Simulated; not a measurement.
Reactions of CH$_{5}$ClO$_{2}$Ti, SMILES `[CH3][Ti]([OH])([OH])[Cl]`.

Program: an electronic-structure code. Geometries: PBE0-D4/def2-TZVP. ΔE: electronic, gas phase. CCSD(T)/CBS adds triple-zeta CCSD(T) − MP2 to the extrapolated MP2 energy (def2 sets, frozen cores). This one scheme is used for every species. DFT in def2-TZVPP. B3LYP here is the variant with VWN-RPA as its local correlation; programs differ in this. def2 core potentials past Kr. For Ga, I, Ti, W outer-core shells are correlated without core-valence functions, which leaves a few kJ/mol of doubt a bond. Scalar relativity is left out up to krypton. Each species was taken in one conformer, which may not be the lowest.

| reaction | CCSD/CBS(def2) (kcal/mol) | B3LYP-D4 (kcal/mol) | CCSD(T)/CBS(def2) (kcal/mol) |
| --- | --- | --- | --- |
| `[CH3][Ti]([OH])([OH])[Cl]` + `[CH3][Ga]([F])[I]` → `[CH3][Ti]([OH])([OH])[F]` + `[CH3][Ga]([Cl])[I]` | -11.3 | -11.2 | -10.5 |
| `[CH3][Ti]([OH])([OH])[Cl]` + `O[SiH2]N[SiH3]` → `[OH][Ti]([OH])([OH])[Cl]` + `C[SiH2]N[SiH3]` | -6.9 | -10.2 | -8.0 |
| `[CH3][Ti]([OH])([OH])[Cl]` + HCl → `[CH3][Ti]([OH])([Cl])[Cl]` + H₂O | -6.7 | -6.4 | -7.4 |
| `[CH3][Ti]([OH])([OH])[Cl]` + `[SiH3][SiH2]CCl` → `[OH][Ti]([OH])([Cl])[Cl]` + `CC[SiH2][SiH3]` | -44.5 | -47.6 | -46.1 |
| `[CH3][Ti]([OH])([OH])[Cl]` + NH₃ → `[NH2][Ti]([OH])([OH])[Cl]` + CH₄ | -21.6 | -24.5 | -22.7 |
| `[CH3][Ti]([OH])([OH])[Cl]` + H–F → `[OH][Ti]([OH])([F])[Cl]` + CH₄ | -43.3 | -48.8 | -43.8 |
| `[CH3][Ti]([OH])([OH])[Cl]` + `[NH2][W]([NH2])(=[O])=[S]` → `[NH2][Ti]([OH])([OH])[Cl]` + `[CH3][W]([NH2])(=[O])=[S]` | -4.1 | -4.8 | -5.1 |
| `[CH3][Ti]([OH])([OH])[Cl]` + H₂O → `[OH][Ti]([OH])([OH])[Cl]` + CH₄ | -33.1 | -37.4 | -33.9 |
| `[CH3][Ti]([OH])([OH])[Cl]` + HCl → `[OH][Ti]([OH])([Cl])[Cl]` + CH₄ | -39.9 | -44.4 | -41.8 |
| `[CH3][Ti]([OH])([OH])[Cl]` + `N=C(F)[SiH3]` → `[OH][Ti]([OH])([F])[Cl]` + `CC(=N)[SiH3]` | -45.4 | -47.0 | -46.0 |

Largest T1 diagnostic: 0.024, for `[NH2][Ti]([OH])([OH])[Cl]`.

Wall-clock times of runs on species here (2 to 14 atoms): PBE0-D4/def2-TZVPP single point (22 runs), 0.15 to 11 s each on 2 to 4 threads; B3LYP-D4/def2-TZVPP single point (22 runs), 0.25 to 15 s each on 2 to 4 threads; CCSD(T)/def2-TZVPP single point (22 runs), 0.25 s to 7.9 min each on 2 to 4 threads, plus one NVIDIA H100 GPU for 2 of the runs; PBE0-D4/def2-TZVP vibrational analysis (20 runs), 0.8 s to 4.1 min each on 2 to 4 threads, plus one NVIDIA H100 GPU for one of the runs. They ran on various AMD EPYC, Arm Neoverse and Intel Xeon processors (where recorded). Some hosts and some GPUs were shared with other jobs. The program was a development build.
